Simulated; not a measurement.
`CN[BH][GeH3]` + `SS` → `S[S][GeH3]` + `BNC`  (cleavage of the Ge–B bond)

Program: an electronic-structure code. Geometries: PBE0-D4/def2-TZVP. ΔE: electronic, gas phase. CCSD(T)/CBS adds triple-zeta CCSD(T) − MP2 to the extrapolated MP2 energy (def2 sets, frozen cores). This one scheme is used for every species. Functionals use def2-TZVPP. For Ge outer-core shells are correlated without core-valence functions, which leaves a few kJ/mol of doubt a bond. Scalar relativity is left out up to krypton. One conformer a species, not always the lowest.

`CN[BH][GeH3]`:

```xyz
12

C    -1.032    1.152    0.808
N    -1.155   -0.243    0.453
B    -0.253   -1.065   -0.198
Ge    1.611   -0.487   -0.876
H    -0.066    1.530    0.477
H    -1.816    1.751    0.335
H    -1.103    1.292    1.891
H    -2.036   -0.647    0.735
H    -0.591   -2.201   -0.379
H     2.710   -1.360   -0.236
H     1.721   -0.703   -2.399
H     2.010    0.982   -0.612
```

`SS`:

Z-matrix (Å, degrees):
```
S
S 1 2.046
H 1 1.347 2 98.6
H 2 1.347 1 98.6 3 -90.5
```

`S[S][GeH3]`:

```xyz
7

S    -2.195    0.403   -0.196
S    -0.913   -1.206   -0.154
Ge    1.037   -0.116   -0.192
H    -2.295    0.609    1.131
H     1.145    0.746    1.075
H     2.129   -1.198   -0.217
H     1.092    0.763   -1.448
```

`BNC`:

```xyz
9

B     0.189    1.266    0.586
N    -0.442    0.257   -0.118
C     0.069   -1.068   -0.382
H     1.277    1.061    1.044
H    -0.372    2.316    0.718
H    -1.358    0.426   -0.505
H     1.056   -1.163    0.070
H    -0.580   -1.840    0.042
H     0.163   -1.256   -1.456
```

| species | PBE0-D4 energy (Eh) |
| --- | --- |
| `CN[BH][GeH3]` | -2199.17957 |
| `SS` | -797.33474 |
| `S[S][GeH3]` | -2875.29669 |
| `BNC` | -121.23653 |

Q: Work out ΔE.

A: ΔE = (-2875.29669) + (-121.23653) − (-2199.17957) − (-797.33474) = -0.01891 Eh = -49.6 kJ/mol. CCSD(T)/CBS gives -49.3 kJ/mol.

Largest T1 diagnostic among the species: 0.013.

In def2-TZVPP, CCSD(T) changes the Hartree–Fock value by +15.8 kJ/mol (the triples alone add +0.1 kJ/mol) and MP2 changes it by +8.6 kJ/mol.

Wall times of runs on species here (4 to 12 atoms): PBE0-D4/def2-TZVPP single point (4 runs), 0.65 to 11 s each; PBE0-D4/def2-TZVP vibrational analysis (3 runs), 11 s to 3.4 min each; CCSD(T)/def2-TZVPP single point (4 runs), 2.1 s to 2.4 min each; PBE0-D4/def2-TZVP relaxation (4 runs), 4.2 s to 2.6 min each. They ran on 2 to 4 threads of various Arm Neoverse and Intel Xeon processors. The hosts were shared with other jobs. The program was a development build.
